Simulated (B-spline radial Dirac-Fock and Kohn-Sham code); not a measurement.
# Magnetic form factor of the 3d shell of Ac⁶⁹⁺

System: the Ac⁶⁹⁺ ion, 1s2 2s2 2p6 3s2 3p6 3d2.

The computed values come from a B-spline atomic structure program: Dirac-Fock densities. ⟨j_K⟩ is the integral of the 3d radial density with the spherical Bessel function j_K(4πsr), s = sin θ/λ.

```tsv
s (Å⁻¹)	⟨j0⟩	⟨j2⟩	⟨j4⟩
0	1.0000	0.0000	0.0000
0.1	0.9985	0.0006	0.0000
0.12	0.9978	0.0009	0.0000
0.14	0.9971	0.0012	0.0000
0.17	0.9957	0.0017	0.0000
0.21	0.9934	0.0026	0.0000
0.25	0.9907	0.0037	0.0000
0.3	0.9866	0.0053	0.0000
0.36	0.9808	0.0077	0.0000
0.43	0.9727	0.0109	0.0000
0.52	0.9603	0.0157	0.0001
0.62	0.9441	0.0221	0.0002
0.75	0.9192	0.0317	0.0004
0.9	0.8858	0.0445	0.0009
1.08	0.8397	0.0618	0.0017
1.3	0.7762	0.0847	0.0034
1.56	0.6941	0.1130	0.0066
```

Radial moments of the shell: ⟨r²⟩ = 0.02032, ⟨r⁴⟩ = 0.0006868, ⟨r⁶⟩ = 3.482e-05 in powers of bohr.
